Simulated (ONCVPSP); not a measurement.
What one change does to a pseudopotential (No (Z = 102), ONCV)

```
Element                 : nobelium
Generator               : ONCVPSP 4.0.1
Type                    : optimised norm-conserving Vanderbilt (ONCV)
Functional              : LDA (Perdew-Wang 92)
Relativity              : fully relativistic
Frozen core             : [Xe] 4f14 5d10 5f13
Valence charge          : 11
Reference configuration : 6s2 6p6 6d1 7s1 (charge +1)
Partial waves           : 6s+7s: rc 1.85 bohr, ncon 4, nbas 7, qcut 5.7 1/bohr, 3 projectors, debl 2.9 Ha; 6p: rc 2.20 bohr, ncon 4, nbas 7, qcut 7.2 1/bohr, 2 projectors, debl 0.5 Ha; 6d: rc 3.05 bohr, ncon 4, nbas 8, qcut 5.7 1/bohr, 2 projectors, debl 3.3 Ha
Local potential         : polynomial inside 1.40 bohr (lpopt 5, dvloc0 3 Ha)
Core correction         : Teter function, fcfact 4, rcfact 1.5
```

Open shells are filled in proportion to 2j + 1.

In the p channel the program set the typed energies aside and used -1.195, 0.250 Ha (j = l + 1/2; the other j can differ).

Change: core correction Teter function, fcfact 4, rcfact 1.64.

Cutoffs: the cutoffs (Ha) at which the residual kinetic energy of the hardest occupied pseudo-wave falls to 1 and 0.1 mHa per electron; they do not see the model core or the augmentation charge, which bear on the density cutoff. Errors are all-electron minus pseudo energies relative to the spin-unpolarised reference configuration.

Task: What does the change do?

Result: The potential gets neither clearly harder nor softer (14 Ha and 20 Ha → 14 Ha and 20 Ha); of the 4 tests that both files solve, the error grows in 3 and shrinks in 0 by more than 15 % and 0.3 meV (median size 9.4 → 14.4 meV); neither file shows a bound ghost. A model core, the more so a compact one, raises the density cutoff, which this test does not measure.

```csv
quantity,base,changed
"cutoff, loose",14 Ha,14 Ha
"cutoff, tight",20 Ha,20 Ha
bound ghosts,none,none
GHOST(+) flags under 300 eV,"p3/2 at 187.1 eV, s at 268.3 eV","p3/2 at 187.1 eV, s at 268.3 eV"
"error for 6s2 6p6 6d1 7s2, meV [ΔE -8.11 eV]",+2.7,-2.5
"error for 6s2 6p6 6d1 7s0, meV [ΔE 14.32 eV]",+5.1,-12
"error for 6s2 6p6 6d0 7s0, meV [ΔE 33.63 eV]",-96,-205
"error for 6s2 6p6 6d0 7s2, meV [ΔE -3.24 eV]",-14,-17
s: phases at 1.88 bohr within 0.05 rad from the reference energy up to (Ha; the scan ends near 5),to the end of the scan,to the end of the scan
p3/2: phases at 2.23 bohr within 0.05 rad from the reference energy up to (Ha; the scan ends near 5),to the end of the scan,to the end of the scan
p1/2: phases at 2.23 bohr within 0.05 rad from the reference energy up to (Ha; the scan ends near 5),to the end of the scan,to the end of the scan
d5/2: phases at 3.10 bohr within 0.05 rad from the reference energy up to (Ha; the scan ends near 5),4.1,4.1
d3/2: phases at 3.10 bohr within 0.05 rad from the reference energy up to (Ha; the scan ends near 5),4.0,4.0
"rms error of d²Exc/dni dnj with the model core, mHa",4.34,3.23
```

Run times: two timed runs behind this took 6.5 s of wall time each, on one thread (processor not recorded).
